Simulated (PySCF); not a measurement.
Al2(mu-NH2)2(H)4 (Al2H8N2), SMILES [NH2][AlH2].[NH2][AlH2] (of the two monomers; the molecule is their bridged dimer), neutral, multiplicity 1. The structure is a stationary point at PBE-D3(BJ)/def2-SVP. The isomer is the one that the SMILES or the coordinates give; other isomers of the formula were not compared.

These are PBE-D3(BJ)/def2-SVP in PySCF 2.14.0 values and carry that method's errors.

Harmonic wavenumbers (cm⁻¹): 92, 328, 351, 385, 423, 439, 448, 512, 515, 579, 609, 622, 703, 717, 735, 739, 788, 815, 819, 828, 1498, 1510, 1850, 1857, 1860, 1861, 3425, 3426, 3499, 3499. Rotational constants (GHz): 6.353, 3.579, 2.538; symmetry number 4.

Problem. Work out the zero-point energy and the ideal-gas rigid-rotor harmonic-oscillator thermochemistry at 298.15 K and 1 atm.

Solution. ZPE = ½ Σ hcν = ½ × 35731 cm⁻¹ = 51.08 kcal/mol. H − E(el) = 56.14 kcal/mol. Entropy in cal/(mol K): translation 39.41, rotation 23.37, vibration 14.12, total 76.90. G − E(el) = 33.21 kcal/mol. Cp = 30.18 cal/(mol K). Modes under 150 cm⁻¹ make the vibrational entropy uncertain.
